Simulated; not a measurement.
Reaction (formal exchange of groups at the Si–B bond): `B[SiH2][GeH3]` + `C#COCCS` → `C#C[SiH2][GeH3]` + `BOCCS`

Gas-phase electronic energies from the program, PBE0-D4/def2-TZVP geometries. CCSD(T)/CBS adds triple-zeta CCSD(T) − MP2 to the extrapolated MP2 energy (def2 sets, frozen cores). Functionals use def2-TZVPP. B3LYP here is the variant with VWN-RPA as its local correlation; programs differ in this. For Ge outer-core shells are correlated without core-valence functions, which leaves a few kJ/mol of doubt a bond. Scalar relativity is left out up to krypton. Each species was taken in one conformer, which may not be the lowest.

CCSD(T)/CBS gives -285.0 kJ/mol.

Task: Another level gave -286.1 kJ/mol. Which?
A. ωB97M-V/def2-TZVPP
B. PBE/def2-TZVPP
C. B3LYP-D4/def2-TZVPP
D. HF/def2-TZVPP

Result: D. HF/def2-TZVPP -286.1, B3LYP-D4 -273.8, ωB97M-V -279.4, PBE -255.8 kJ/mol.

Largest T1 diagnostic among the species: 0.013.

From PBE to PBE0 (25 % exact exchange), in def2-TZVPP and without D4, ΔE moves by −5.4 kJ/mol.

CCSD(T)/CBS has its own doubt, a few kJ/mol and more with outer-core shells, so smaller differences from it don't rank the levels.

Wall times of runs on species here (10 to 12 atoms): PBE0-D4/def2-TZVPP single point (4 runs), 2.8 to 4.7 s each; CCSD(T)/def2-TZVPP single point (4 runs), 1.9 to 5.3 min each. They ran on 2 to 4 threads of various Arm Neoverse processors. The hosts were shared with other jobs. The program was a development build.
